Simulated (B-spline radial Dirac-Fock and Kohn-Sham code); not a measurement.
## Md⁴⁺: non-radiative channels of the 3d5/2 vacancy

System: mendelevium as Md⁴⁺, [Rn] 5f11.

Level of theory: a relativistic independent-particle model: LDA orbitals of the hole state, radiative multipoles to third order, Auger rates from the Coulomb interaction with a continuum orbital, Dirac-Fock energies; a radial B-spline solver. Kinetic energies are configuration averages from the vacuum level; the two-hole energies are estimated from single-hole states.

```
transition  kinetic energy (eV)  width (meV)  share (%)
   M5-N1N5               1448.7          135        3.0
   M5-N2N5               1650.6          134        3.0
   M5-N3N5               2054.5          186        4.1
   M5-N4N5               2368.8          272        6.1
   M5-N5N5               2440.3          296        6.6
   M5-N4N7                    –          169        3.8
   M5-N5N6                    –          265        5.9
   M5-N5N7                    –          430        9.6
   M5-N6N7                    –          780       17.4
   M5-N7N7                    –          530       11.8
```

A dash stands for an energy that rests on an unreliable hole state.

The listed channels hold 71 % of the non-radiative rate. Summed by principal shells, of 4.49 eV in all: MNN 77.8 %, MNO 20.0 %, MOO 1.3 %, MNP 0.7 %.

Values without a named source are computed, but for edge energies of neutral atoms, which are taken from tables.
